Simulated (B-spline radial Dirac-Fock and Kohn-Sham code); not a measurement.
Calculated with a radial B-spline solver, using relaxed Dirac-Fock hole states (ΔSCF) with Breit and QED corrections and a finite nucleus. Electron correlation is not included.

**Question.** Identify the element and charge state from the binding energies below (tabulated ground configuration; the least bound level is included).

| level | binding energy (eV) |
| --- | --- |
| 2p1/2 | 39056.8 |
| 2p3/2 | 32109.6 |
| 3s | 16247.9 |

**Answer.** Lr⁹²⁺: Z = 103 with 11 electrons, [Ne] 3s1.

**Question.** Identify the element and charge state from the binding energies below (tabulated ground configuration; the least bound level is included).

```tsv
level	binding energy (eV)
2s	31999.8
2p1/2	31026.0
2p3/2	24619.1
3s	10399.8
4p3/2	3863.1
4d3/2	3549.9
4f	3093.0
```

**Answer.** No⁵⁴⁺: Z = 102 with 48 electrons, [Kr] 4d10 4f2.

**Question.** Identify the element and charge state from the binding energies below (tabulated ground configuration; the least bound level is included).

| level | binding energy (eV) |
| --- | --- |
| 3p1/2 | 1312.8 |
| 3p3/2 | 1231.6 |
| 4p1/2 | 322.7 |
| 4p3/2 | 305.3 |
| 4d5/2 | 200.3 |
| 5s | 121.8 |
| 5p | 102.7 |

**Answer.** La⁷⁺: Z = 57 with 50 electrons, [Kr] 4d10 5s2 5p2.

**Question.** An atom or ion in its tabulated ground configuration has these computed binding energies (the last is its least bound level). Which is it?

```tsv
level	binding energy (eV)
K	77975.5
L2	14695.3
M1	4983.5
M2	4721.8
N1	2262.5
N2	2140.8
N4,5	1843.0
```

**Answer.** Ir⁴⁰⁺: Z = 77 with 37 electrons, [Kr] 4d1. The hydrogen-like estimate √(E/Ry) = 75.7 for the K level lies 1.3 below Z (screening lowers it, relativity raises it); the outermost level, at 1843.0 eV, fixes the charge.

**Question.** An atom or ion in its tabulated ground configuration has these computed binding energies (the last is its least bound level). Which is it?

| level | binding energy (eV) |
| --- | --- |
| 2s | 17855.6 |
| 2p3/2 | 15023.4 |
| 3p3/2 | 4993.5 |
| 3d3/2 | 4522.7 |
| 4p1/2 | 2453.8 |
| 4p3/2 | 2298.3 |
| 4d | 2081.2 |

**Answer.** Pb⁴²⁺: Z = 82 with 40 electrons, [Kr] 4d4.
